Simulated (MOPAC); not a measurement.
Si-C bond lengths (Å) of neutral closed-shell molecules, written as SMILES: in each the longest such bond at B3LYP-D3(BJ)/def2-TZVP (unnamed code), beside the same bond after optimisation at PM3 (MOPAC) from that structure, whose symmetry is kept, so that a structure may be a saddle point there. B3LYP-D3(BJ)/def2-TZVP serves to compare with and is no measurement.

The rows were drawn at random among computed neutral closed-shell members with both values; the withheld row is one of them. Species whose geometry shows other bonds than their SMILES are left out. Runs that failed or changed their bonding are left out, and none for the size of its difference.

```
species                                       PM3 (MOPAC) (x)  B3LYP-D3(BJ)/def2-TZVP (y)
--------------------------------------------  ---------------  --------------------------
C[Si](C)(N)N [[diamino(methyl)silyl]methane]            1.887                       1.876
C[SiH2]N[SiH](C)C                                       1.884                       1.872
C=[SiH2] (CH4Si)                                        1.602                       1.701
COC[SiH2][SiH3] [methoxymethyl(silyl)silane]            1.901                       1.898
C[Si](C)(O)O [dihydroxy(dimethyl)silane]                1.889                       1.870
[SiH3]CC=C [prop-2-enylsilane]                          1.882                       1.892
CC[SiH3] [ethylsilane]                                  1.878                       1.881
```

Q: Fit y = a + b·x by least squares, and use it for C[Si](C)(P)P [[dimethyl(phosphanyl)silyl]phosphane], where PM3 (MOPAC) gives 1.886 Å.

A: Means: x 1.84614, y 1.85571. Sums about the means: Sxx 0.069855, Sxy 0.044256. Slope b = Sxy/Sxx = 0.6335, intercept a = mean y - b·mean x = 0.6862; the rows scatter about the line by 0.0086 (root mean square), r² = 0.98. The slope and the high r² rest on the one Si=C double bond, in C=[SiH2]; the six single bonds cluster together and show little trend among themselves. A constant shift would give 1.896 Å. Prediction for C[Si](C)(P)P [[dimethyl(phosphanyl)silyl]phosphane]: 1.881 Å. The length at B3LYP-D3(BJ)/def2-TZVP is 1.878 Å, so the fit misses by +0.003 Å, against +0.008 Å without it. The fit is meant for species like these alone.
